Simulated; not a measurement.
System: BHBr, charge 0, doublet. BHBr (SMILES [BH]Br, doublet).
B3LYP-D3(BJ)/def2-TZVP minimum from the program:
```
B
H 1 1.1882
Br 1 1.8779 2 123.60
```
Charge 0, spin multiplicity 2.

Wanted: atomisation energy (electronic, to ground-state atoms), in kJ/mol. Open shells are spin-unrestricted; no spin-orbit coupling. Correlated methods leave the cores frozen (noble-gas shells, and filled d and f shells in the p block). No relativity. CBS(X,Y): correlation extrapolated as X^-3, Hartree-Fock from the larger set (Q,5: extrapolated as (X+1)exp(-9√X)). A bracket is a step between two methods taken in the basis named. Double hybrids freeze cores in their MP2 part. For partners of very few electrons the exact lower level stands in for a higher one. Spin-orbit terms, left out, reach several kcal/mol for Br and I, and more for heavier atoms.

CCSD(T)/CBS(cc-pVQZ,cc-pV5Z) + [CCSDT(Q) - CCSD(T)]/cc-pVQZ + [CCSDTQ - CCSDT(Q)]/cc-pVDZ gives 722.4 kJ/mol.

Question: What does PBE/def2-TZVPD give here, and how do the other levels compare?

Answer: PBE gives 759.3 kJ/mol, 36.9 kJ/mol above it. Differences of the others: r2SCAN/def2-TZVPD 43.1; B3LYP/def2-TZVPD 7.9; wB97M-V/def2-TZVPD 2.0; B2PLYP/def2-TZVPD 3.3; CCSD(T)/CBS(cc-pVQZ,cc-pV5Z) -0.7 kJ/mol. Nearer than PBE: B3LYP/def2-TZVPD, wB97M-V/def2-TZVPD, B2PLYP/def2-TZVPD, CCSD(T)/CBS(cc-pVQZ,cc-pV5Z).
